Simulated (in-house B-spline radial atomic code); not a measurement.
# The nobelium ion No⁹⁺: [Ar] 3d10 4s1 4p6 4d10 4f14 5s2 5p6 5d10 5f8 6s2 6p6 (with a hole in an inner shell)

Level of theory: Dirac-Hartree-Fock, average of configuration, Fermi nucleus of rms radius 5.89892 fm; calculated with an all-electron radial atomic-structure program (B-spline basis).

Effective charges: Z_r = [3n² - l(l+1)]/(2<r>) from the radius, Z_e = n√(-2ε) from the energy, and Slater's rules. Values are occupation-weighted means over j. An effective charge above Z reflects the relativistic contraction of the inner shells.

| shell | electrons | ε (eV) | <r> (bohr) | Z_r | Z_e | Slater |
| --- | --- | --- | --- | --- | --- | --- |
| 1s | 2 | -150610 | 0.01162 | 129.09 | 105.21 | 101.70 |
| 2s | 2 | -29678 | 0.04783 | 125.45 | 93.41 | 97.85 |
| 2p | 6 | -24387 | 0.04587 | 109.00 | 84.67 | 97.85 |
| 3s | 2 | -7972.4 | 0.1253 | 107.74 | 72.62 | 90.75 |
| 3p | 6 | -6498.6 | 0.1307 | 95.65 | 65.56 | 90.75 |
| 3d | 10 | -5127 | 0.1216 | 86.32 | 58.24 | 80.85 |
| 4s | 1 | -2339.8 | 0.27 | 88.89 | 52.46 | 74.60 |
| 4p | 6 | -1834 | 0.2913 | 78.96 | 46.44 | 74.60 |
| 4d | 10 | -1323.5 | 0.3032 | 69.25 | 39.45 | 63.85 |
| 4f | 14 | -854.93 | 0.2918 | 61.69 | 31.71 | 52.45 |
| 5s | 2 | -687.13 | 0.5427 | 69.10 | 35.53 | 45.20 |
| 5p | 6 | -520.19 | 0.6067 | 60.16 | 30.92 | 45.20 |
| 5d | 10 | -334.59 | 0.6938 | 49.73 | 24.80 | 31.85 |
| 6s | 2 | -220.47 | 1.107 | 48.77 | 24.15 | 18.45 |
| 5f | 8 | -171.8 | 0.8452 | 37.27 | 17.77 | 22.55 |
| 6p | 6 | -167.6 | 1.279 | 41.44 | 21.06 | 18.45 |

The least bound orbital is 6p3/2 at -158.4 eV, and it is also the most diffuse (<r> = 1.332 bohr). The part-filled 4s shell lies below the filled 6p shell in orbital energy.

Spin-orbit splittings of the orbital energies (j = l + 1/2 above j = l - 1/2 when positive): 2p 6494 eV, 3p 1550 eV, 3d 291.2 eV, 4p 431.9 eV, 4d 76.56 eV, 4f 21.4 eV, 5p 116.7 eV, 5d 18.19 eV, 5f 3.34 eV, 6p 27.65 eV.

For the 1s electron the small component carries 16.3 % of the norm, the zero-frequency Breit interaction raises the level by 738.2 eV, self-energy by 541.3 eV, and vacuum polarisation lowers it by 159.3 eV.

The run behind this took 2 s of wall time on one thread (processor not recorded).
